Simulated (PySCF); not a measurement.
Unknown compound

The spectra below were simulated for a compound C₅H₉ClOSi.

1H NMR (400 MHz, computed): δ 7.40 (t, 1H), 4.51 (m, 2H), 2.55 (s, 3H), 0.23 (t, 3H).

13C{1H} NMR (computed): δ 202.5 (C), 160.6 (CH), 148.4 (C), 30.7 (CH3), -7.1 (CH3).

Computed data (PySCF): shielding tensors at PBE0/pcSseg-1 (GIAO), geometry from GFN2-xTB. Equivalent nuclei averaged, relativity neglected, one conformer, no solvent.

Shifts are taken against calculated references (same method and geometry level): TMS for 1H (31.72 ppm) and 13C (186.93 ppm).

Q: Which candidate is it?
A. O=C=C(CCl)CC[SiH3]
B. C#C[Si@@H](Cl)[C@@H](C)OC
C. C[SiH2]/C=C(/Cl)C(C)=O
D. CO[SiH2]/C=C/C=C\Cl
E. O=C(Cl)[C@H]1C[C@H]([SiH3])C1

A: C. 

- Rings plus π bonds: 2 (no ring in the answer).
- 5 carbon signals for 5 carbons: no two carbons are equivalent.
- Carbon types of the structure: 2 × C, 1 × CH, 2 × CH3, leaving 2 H on heteroatoms.
- δC 202.5: ketone carbonyl carbon; low-lying n→π* states of the double bond to the heteroatom give a large paramagnetic term (-266 ppm).
- δC 160.6: β carbon of a C=C–C=O unit; conjugation with the carbonyl draws π density from the β position.
- δC 148.4: α carbon of a C=C–C=O unit; an sp2 carbon of a C=C bond.
- δH 2.55: hydrogen on a methyl carbon α to a carbonyl; α to C=O.
- δH 0.23: hydrogen on a methyl carbon bonded to Si; an electropositive neighbour shields it, as in TMS itself.

The others: C#C[Si@@H](Cl)[C@@H](C)OC would give 5 signals for carbon-bound and other non-exchanging H, not 4; O=C=C(CCl)CC[SiH3] has carbons computed at 205.4, 51.8, 38.7, 27.0, 12.8, with a different DEPT pattern; O=C(Cl)[C@H]1C[C@H]([SiH3])C1 would give 4 carbon signals, not 5; CO[SiH2]/C=C/C=C\Cl would give 6 signals for carbon-bound and other non-exchanging H, not 4.

Carbons that carry Cl, above all several Cl atoms, come out too deshielded, partly because spin–orbit coupling is missing. Shifts are as computed. Against solution values, carbons near 30 ppm lie about +3 ppm off and those near 130 ppm about +5 ppm; carbons on Cl a further +6 ppm. Of 1211 compounds with measured shifts, 218 miss one by over three times the rms of a fit or turn the order of signals round; such compounds aren't used in these exercises. Multiplicities follow the n + 1 count of equivalent neighbours, as no J values were calculated; m marks all less simple cases, F and P coupling included.

Timing: 5 timed runs behind this (PBE0/pcSseg-1 NMR shielding; inputs of 17 atoms) took 33 to 82 s of wall time each (median 61 s), on one thread of various Arm Neoverse processors (where recorded). Some hosts were shared with other jobs, which can slow a run.
